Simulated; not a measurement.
[OsCp(CO)2(PF3)]+ (C₇H₅F₃O₂OsP⁺), 19 atoms. Hardware: 6 threads of Intel Xeon on a shared host.

In the def2 sets Os takes a core potential; there is no spin–orbit coupling. Correlated methods freeze 17 core orbitals; core or outer-core shells of Os are correlated, in sets that lack core-valence functions.

(1) How many basis functions does each of these runs have, and roughly what does it cost? PBE-D4/def2-TZVP, charge 1 singlet, energy and forces, from earlier orbitals; PBE-D4/def2-SVP, charge 1 triplet, energy, from earlier orbitals; PBE0-D4/def2-SVP, charge 1 triplet, energy, from earlier orbitals; PBE0-D4/def2-SVP, charge 2 doublet at the geometry of the charge 1 singlet, energy; r2SCAN0-D4/def2-SVP, charge 1 triplet, energy, from earlier orbitals; r2SCAN-D4/def2-SVP, charge 2 doublet at the geometry of the charge 1 singlet, energy, from earlier orbitals; PBE0-D4/def2-SVP, charge 1 singlet, energy, from earlier orbitals; PBE-D4/def2-SVP, charge 1 triplet, relaxation, 13 steps; PBE-D4/def2-SVP, charge 1 singlet, energy, from earlier orbitals; r2SCAN-D4/def2-SVP, charge 1 triplet, energy, from earlier orbitals; PBE-D4/def2-SVP, charge 0 doublet at the geometry of the charge 1 singlet, energy, from earlier orbitals; MP2/def2-SVP, charge 1 triplet, energy, from earlier orbitals.

Answers

(1) Other jobs shared the machine, so times can vary by a factor of up to 3. A dash marks memory too small to be measured apart from the calling script's.

| run | functions | fitting or Cholesky vectors | wall time | peak host memory (GiB) |
| --- | --- | --- | --- | --- |
| PBE-D4/def2-SVP, charge 1 singlet, energy, from earlier orbitals | 243 | 2630 | 7.5 s | – |
| PBE-D4/def2-SVP, charge 1 triplet, energy, from earlier orbitals | 243 | 2630 | 14 s | – |
| PBE0-D4/def2-SVP, charge 1 singlet, energy, from earlier orbitals | 243 | 2675 | 15 s | 1.5 |
| PBE-D4/def2-TZVP, charge 1 singlet, energy and forces, from earlier orbitals | 479 | 2872 | 18 s | 1.4 |
| PBE0-D4/def2-SVP, charge 1 triplet, energy, from earlier orbitals | 243 | 2385 | 24 s | 1.4 |
| MP2/def2-SVP, charge 1 triplet, energy, from earlier orbitals | 243 | 2385 | 29 s | 1.2 |
| r2SCAN-D4/def2-SVP, charge 1 triplet, energy, from earlier orbitals | 243 | 2630 | 33 s | – |
| r2SCAN-D4/def2-SVP, charge 2 doublet at the geometry of the charge 1 singlet, energy, from earlier orbitals | 243 | 2630 | 35 s | – |
| PBE-D4/def2-SVP, charge 0 doublet at the geometry of the charge 1 singlet, energy, from earlier orbitals | 243 | 2630 | 38 s | 1.2 |
| r2SCAN0-D4/def2-SVP, charge 1 triplet, energy, from earlier orbitals | 243 | 2385 | 43 s | 1.5 |
| PBE0-D4/def2-SVP, charge 2 doublet at the geometry of the charge 1 singlet, energy | 243 | 2381 | 49 s | 1.5 |
| PBE-D4/def2-SVP, charge 1 triplet, relaxation, 13 steps | 243 | 2630 | 2.5 min | – |
